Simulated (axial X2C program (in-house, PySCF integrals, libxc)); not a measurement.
**Spin–orbit effects down a group: molecules with F, PBE0**

All values come from calculations with an in-house relativistic program for diatomic molecules, spin-free (one-electron X2C) or two-component (2c: spin–orbit coupling with atomic mean-field Coulomb and Gaunt terms, which also bring small scalar terms), in Dyall basis sets with cores contracted in-house; open shells are unrestricted.

Basis sets: B dyall-v3z, F dyall-av3z, Ga dyall-cv3z, In dyall-cv3z, Nh dyall-cv3z.

| molecule | spin-free state | Re (Å) | ωe (cm⁻¹) | De (eV) | 2c state | Re 2c (Å) | ωe 2c (cm⁻¹) | De 2c (eV) |
| --- | --- | --- | --- | --- | --- | --- | --- | --- |
| BF | M_S = 0, Λ = 0 | 1.262 | 1406.4 | 7.76 | Ω = 0 | 1.262 | 1406.7 | 7.76 |
| GaF | M_S = 0, Λ = 0 | 1.783 | 609.1 | 5.93 | Ω = 0 | 1.784 | 608.9 | n/a |
| InF | M_S = 0, Λ = 0 | 1.995 | 524.5 | 5.44 | Ω = 0 | 1.995 | 524.4 | n/a |
| NhF | M_S = 0, Λ = 0 | 2.236 | 419.9 | 4.79 | Ω = 0 | 2.191 | 430.8 | 2.90 |

**Question.** Work out the shifts from the spin-free to the two-component result.

**Answer.** 

```tsv
molecule	2c state	ΔRe (Å)	Δωe (cm⁻¹)	ΔDe (eV)
BF	Ω = 0	0.000	0.3	0.00
GaF	Ω = 0	0.001	-0.2	n/a
InF	Ω = 0	0.000	-0.1	n/a
NhF	Ω = 0	-0.045	10.9	-1.89
```

Shifts of one unit in the last digit are rounding.

Each entry is the lowest single determinant of a limited PBE0 search at one distance. De goes to single-determinant-based atoms at the same level (for ions the charge split of lowest energy) and is withheld (n/a) where an atom does not fit its ground term or J level. Main or longest-lived isotopes. Some light 2c atoms are not at their ground J level, so De misses part of their lowering (0.04 eV or less). The functionals have no current term, which raises determinants with orbital currents.

Time and hardware: 8 timed runs behind this (inputs of 2 atoms) took 1.1 to 8.2 s of wall time each (median 3.4 s), on one thread of Intel Xeon at 2.3 GHz. The hosts were shared with other jobs.
